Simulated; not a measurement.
Fr IV, 84 electrons, occupied as [Xe] 4f14 5d10 6s1.5 6p4.5 (fractional occupations, a model configuration). Method: scalar-relativistic Kohn-Sham, r2SCAN, spin-polarised, spherical densities, finite nucleus; open shells are filled with parallel spins first (spin-orbit coupling, left out, can overturn this in heavy ions); meta-GGA in the generalised Kohn-Sham scheme; Fermi nuclear charge, rms radius 5.6951 fm; computed with a radial shooting solver on a logarithmic mesh with Libxc functionals.

Local quantities along the radius. ELF = 1/(1 + alpha^2) is the electron localisation function; alpha = (tau - tau_W)/tau_unif compares the Pauli kinetic energy density with that of the uniform gas (summed over spins). tau is taken from the large components.

| r (bohr) | ELF | alpha |
|---|---|---|
| 0.001636 | 0.999 | 0.02726 |
| 0.0022 | 0.999 | 0.03306 |
| 0.002957 | 0.998 | 0.04256 |
| 0.003976 | 0.997 | 0.05910 |
| 0.005345 | 0.992 | 0.09034 |
| 0.007187 | 0.976 | 0.1552 |
| 0.009662 | 0.916 | 0.3027 |
| 0.01299 | 0.708 | 0.6427 |
| 0.01747 | 0.405 | 1.211 |
| 0.02348 | 0.352 | 1.356 |
| 0.03157 | 0.574 | 0.8621 |
| 0.04245 | 0.740 | 0.5924 |
| 0.05707 | 0.630 | 0.7656 |
| 0.07673 | 0.360 | 1.335 |
| 0.1032 | 0.511 | 0.9779 |
| 0.1387 | 0.711 | 0.6383 |
| 0.1865 | 0.429 | 1.155 |
| 0.2507 | 0.386 | 1.262 |
| 0.3398 | 0.715 | 0.6321 |
| 0.4568 | 0.538 | 0.9271 |
| 0.6142 | 0.329 | 1.427 |
| 0.8257 | 0.657 | 0.7219 |
| 1.11 | 0.524 | 0.9530 |
| 1.493 | 0.357 | 1.343 |
| 2.007 | 0.632 | 0.7635 |
| 2.698 | 0.643 | 0.7456 |
| 3.627 | 0.201 | 1.992 |
| 4.877 | 0.006 | 12.69 |
| 6.557 | 0.000 | 213.1 |

On this mesh the ELF has minima near r = 0.020, 0.077, 0.22, 0.61, 1.5 bohr, which separate the shells, and maxima near 0.042 (0.74), 0.14 (0.71), 0.34 (0.71), 0.83 (0.66), 2.3 (0.70).

Time and hardware: the run behind this took 0.24 s (wall time) on one thread of Arm Neoverse V2. The host was shared with other jobs.
